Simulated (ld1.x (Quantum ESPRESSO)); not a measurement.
gold: TM pseudisation with PBE, scalar-relativistic reference atom.

* Element: Au (Z = 79)
* Generator: ld1.x (Quantum ESPRESSO) 7.5
* Type: norm-conserving Troullier–Martins (Kleinman–Bylander form)
* Functional: PBE
* Relativity: scalar-relativistic
* Frozen core: [Kr] 4d10 4f14
* Valence charge: 19
* Reference configuration: 5s2 5p6 5d9.5 6s0 6p0 (charge +1.5)
* Partial waves: 5s (bound): rc 0.95 bohr; 5p (bound): rc 1.55 bohr; 5d (bound): rc 1.25 bohr
* Local potential: all-electron potential smoothed inside 0.90 bohr (lloc = -1)
* Core correction: Bessel-smoothed model core inside 0.70 bohr

All-electron outer shells of the reference configuration (PBE, scalar-relativistic, ld1.x):

```tsv
shell	level (eV)	outermost node (bohr)	outermost maximum (bohr)
5s	-123.23	0.48	0.84
4f	-95.98	–	0.37
5p	-74.62	0.52	0.96
5d	-21.15	0.56	1.21
6s	-17.85	1.11	2.18
6p	-10.50	1.30	2.84
```

Q: Estimate the cutoffs (Ry, on a coarse ladder) from which the occupation-weighted sum of valence levels, in a spherical-Bessel basis at the reference potential, stays within 10 and 1 mRy of its value at 400 Ry.

A: 140 Ry and 260 Ry.

Q: What does a ghost test show?

A: Ghost state, extra bound levels that the all-electron valence spectrum of the same l lacks: s at -288.6 eV. A true bound ghost makes a file unfit for plane-wave use.

Q: Which valence shell sets the plane-wave cutoff?

A: 5s: its level needs 230 Ry to come within 1 mRy, against 60 Ry for 5p.

Its largest configuration-test error is +362 meV (5s2 5p6 5d10 6s0 6p1). 4 of 7 tests not solved or not reliable. Not counted: 5s2 5p6 5d9 6s2 6p0 (solver errors, printed error -3402 eV); 5s2 5p6 5d9 6s1 6p1 (solver errors, printed error -13.2 eV); 5s2 5p5 5d10 6s1 6p0 (solver errors, printed error -4.3 eV); 1 more.

The calculation behind this took 4 s on one thread (processor not recorded).
